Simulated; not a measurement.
The gradient vanishes at this geometry of SiCl2(CH3)2 (point group C2v).

```xyz
11

Si     0.4398     0.4399     0.0517
Cl     1.5819     0.8367     1.7396
Cl     1.0224     1.7685    -1.4337
C     -1.3523     0.7526     0.4594
H     -1.9806     0.5788    -0.4264
H     -1.6832     0.0799     1.2641
H     -1.4976     1.7896     0.7910
C      0.8109    -1.2942    -0.5230
H      0.5386    -2.0206     0.2567
H      0.2397    -1.5244    -1.4343
H      1.8806    -1.4068    -0.7452
```
Charge 0, spin multiplicity 1.

Q: A frequency calculation with PBE/def2-TZVP, restricted follows. What does it show?

A: Minimum. Vibrational wavenumbers (cm⁻¹): 150, 152, 162, 162, 211, 215 (the lowest ones).
